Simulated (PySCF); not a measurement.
Nuclear quadrupole coupling in `C#CBP`

Compound: C2H4BP.
Atom-mapped SMILES: `[CH:1]#[C:2][BH:3][PH2:4]` (hydrogens: H5 on C1; H6 on B3; H7, H8 on P4)

Structure used (PBE0-D3(BJ)/def2-SVP), in Å, numbered top down from 1:
```
atom  x, y, z in Å
C1     2.1435   -0.4314   -0.1899
C2     1.0224    0.0487   -0.1438
B3    -0.3719    0.6246   -0.0670
P4    -1.8875   -0.4365   -0.3986
H5     3.1344   -0.8476   -0.2316
H6    -0.5362    1.8135    0.0677
H7    -1.5741   -1.6635    0.2430
H8    -2.8229    0.0898    0.5307
```

Field gradients from the PBE0/pcSseg-1 density (PySCF, non-relativistic), principal values in atomic units, ordered |Vxx| ≤ |Vyy| ≤ |Vzz|:

```json
{"atom": "B3", "Vxx": "-0.2099", "Vyy": "-0.2793", "Vzz": "0.4892"}
```

Q: Find the asymmetry η = (Vxx − Vyy)/Vzz and the couplings χ = eQV/h (234.96 MHz × Q in barn × V in au), with Q(11B) = 0.04059 b.

A: 
```
atom             environment  nucleus     η  χzz (MHz)  χxx (MHz)  χyy (MHz)
  B3  three-coordinate boron      11B  0.14      4.666     -2.001     -2.664
```

The tensor is traceless: Vxx + Vyy + Vzz = 0.

Q: What is Vzz at B3 in SI units (1 au = 9.71736 × 10²¹ V/m²)?

A: 0.4892 au = 4.754 × 10²¹ V/m².

Q: And the gradient at the other heavy atoms, for which no coupling is worked out here?

A: 
```
atom                  environment  Vzz (au)     η
  C1       terminal alkyne carbon     0.357  0.97
  C2                alkyne carbon    -0.404  0.17
  P4  three-coordinate phosphorus    -1.007  0.58
```

Q: What couplings would deuterons (Q(2H) = 0.00286 b) have in place of the hydrogens, at this geometry?

A: 
```json
{"atom": "H5", "bonded to": "C1", "bond length (Å)": "1.076", "Vzz (au)": "0.3380", "η": "0.04", "χzz (kHz)": "227"}
{"atom": "H6", "bonded to": "B3", "bond length (Å)": "1.208", "Vzz (au)": "0.2018", "η": "0.07", "χzz (kHz)": "136"}
{"atom": "H7", "bonded to": "P4", "bond length (Å)": "1.420", "Vzz (au)": "0.1774", "η": "0.12", "χzz (kHz)": "119"}
{"atom": "H8", "bonded to": "P4", "bond length (Å)": "1.420", "Vzz (au)": "0.1776", "η": "0.12", "χzz (kHz)": "119"}
```

Geometry: PBE0-D3(BJ)/def2-SVP, one conformer, isolated molecule. The basis is small and wasn't made for field gradients, so the couplings can be 20 % off.

Timing: the PBE0/pcSseg-1 NMR shielding run behind this (8 atoms in its input) needed 4.6 s on one thread (processor not recorded).
